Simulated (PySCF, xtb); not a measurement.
In(H)3(OMe2) (C₂H₉InO), SMILES COC.[InH3] (of its parts, which are bonded in the computed structure), neutral, multiplicity 1.

GFN2-xTB (xtb 6.7.1) at its own geometry gives an orbital gap of 6.36 eV and a dipole moment of 4.64 D.

Coordinates come from a B3LYP-D3(BJ)/def2-SVP optimisation. The structure was generated by enumeration; whether it is a known compound was not checked. The def2 effective core potentials stand for the cores of In; spin–orbit coupling is left out.

**Question.** What does PBE/def2-TZVP in PySCF give? (The exact figures need the calculation; the answer reports its results.)

**Answer.** gap 5.04 eV (levels -6.22 and -1.18 eV), dipole 3.73 D.
